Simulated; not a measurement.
The structure below was handed to an optimiser as a first guess. C3H9OSi (intended: SMILES CCO[SiH]C), torsions set: C1-C2-O3-Si4 = 120 deg, C2-O3-Si4-C5 = 120 deg.

```xyz
14

C      1.9025    -1.5537    -0.5277
C      0.6186    -0.8160    -0.8720
O      0.0431    -0.3145     0.3093
Si    -0.3099     1.1946     0.7767
C     -2.1599     1.4601     1.1374
H      2.3337    -1.9958    -1.4214
H      1.6919    -2.3412     0.1919
H      2.6201    -0.8673    -0.0874
H      0.8239     0.0142    -1.5593
H     -0.0902    -1.4961    -1.3621
H      0.1673     2.1764    -0.2011
H     -2.6123     0.5596     1.5490
H     -2.3279     2.2675     1.8438
H     -2.7011     1.7123     0.2228
```
Charge 0, spin multiplicity 2.

Level of theory: PBE0/def2-TZVP, unrestricted.

After 21 energy evaluations the energy has fallen by 3.02 kcal/mol and the intended bonds are there. The end point (C1): minimum. The set torsions now read 98, 168°.

Final geometry:
Bonds (Å): C1–C2 1.512, C1–H6 1.093, C1–H7 1.092, C1–H8 1.093, C2–O3 1.414, C2–H9 1.098, C2–H10 1.095, O3–Si4 1.650, Si4–C5 1.867, Si4–H11 1.503, C5–H12 1.092, C5–H13 1.092, C5–H14 1.094; angles (°): C2–C1–H6 110.4, C2–C1–H7 110.5, C2–C1–H8 110.8, H6–C1–H7 108.5, H6–C1–H8 108.3, H7–C1–H8 108.3, C1–C2–O3 111.5, C1–C2–H9 110.4, C1–C2–H10 110.3, O3–C2–H9 110.5, O3–C2–H10 107.0, H9–C2–H10 107.1, C2–O3–Si4 124.1, O3–Si4–C5 106.9, O3–Si4–H11 108.6, C5–Si4–H11 111.6, Si4–C5–H12 111.0, Si4–C5–H13 110.2, Si4–C5–H14 110.3, H12–C5–H13 108.3, H12–C5–H14 108.4, H13–C5–H14 108.6.

Another start of this set ends 0.25 kcal/mol lower at this level (same bonds; that end against this one: another conformation, C–C–O–Si torsions 164° against 98°; C1). At the end point <S²> = 0.75. Bonds are judged by distance (1.2 times the sum of covalent radii, 1.32 for bridging hydrogen, 1.5 where pieces are held stiffly; atoms across a flat four-ring of two O, N, S or halogen bridges, and doubly bridged s-block atoms, are not joined).

The first relaxation and Hessian took about 20 core-minutes (a rough figure).
